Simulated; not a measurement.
Ti(C5H4Me)H3 (C6H10Ti). The state is a triplet with charge 0. Geometry PBE-D4/def2-SVP, that of the neutral singlet; atoms count from 1.

```csv
atom,x (Å),y (Å),z (Å)
Ti1,-1.439,0.410,0.350
C2,0.734,-0.435,0.129
C3,1.247,-1.416,1.137
C4,0.015,-0.750,-1.068
C5,-0.343,0.474,-1.707
C6,0.155,1.548,-0.915
C7,0.822,0.991,0.215
H8,1.295,-0.968,2.148
H9,2.272,-1.751,0.870
H10,0.605,-2.318,1.184
H11,-0.225,-1.760,-1.418
H12,-0.942,0.577,-2.620
H13,0.003,2.615,-1.118
H14,1.308,1.549,1.023
H15,-1.000,0.937,1.930
H16,-2.012,-1.214,0.312
H17,-2.493,1.512,-0.452
```

At PBE0-D4/def2-TZVP a singlet of charge 0 lies 2.91 eV below the triplet at the same geometry.

Q: Estimate the Mulliken populations from the PBE0/def2-TZVP orbitals of the program.

A: 
```csv
atom,charge (e),spin (α − β),d electrons
Ti1,0.30,1.29,2.47
C2,0.08,0.14,–
C3,-0.42,-0.01,–
C4,-0.20,-0.03,–
C5,-0.14,-0.01,–
C6,-0.15,0.14,–
C7,-0.16,-0.07,–
H8,0.15,0.00,–
H9,0.15,0.01,–
H10,0.14,0.00,–
H11,0.15,0.01,–
H12,0.14,0.00,–
H13,0.15,0.00,–
H14,0.15,0.00,–
H15,-0.21,-0.02,–
H16,-0.09,0.28,–
H17,-0.06,0.27,–
```
Mulliken values depend strongly on the basis.

Q: Where does the spin sit?

A: Summed by element: Ti 1.29, C 0.16, H 0.55, of 2 unpaired in all. Largest on single atoms: Ti1 1.29, H16 0.28, H17 0.27.

Q: And the Mayer bond orders between heavy atoms (over 0.3)?

A: Ti1–C2 0.30 (2.34 Å); Ti1–C5 0.30 (2.33 Å); Ti1–C6 0.32 (2.33 Å); C2–C3 0.96 (1.50 Å); C2–C4 1.16 (1.43 Å); C2–C7 1.26 (1.43 Å); C4–C5 1.28 (1.43 Å); C5–C6 1.22 (1.42 Å); C6–C7 1.24 (1.43 Å).
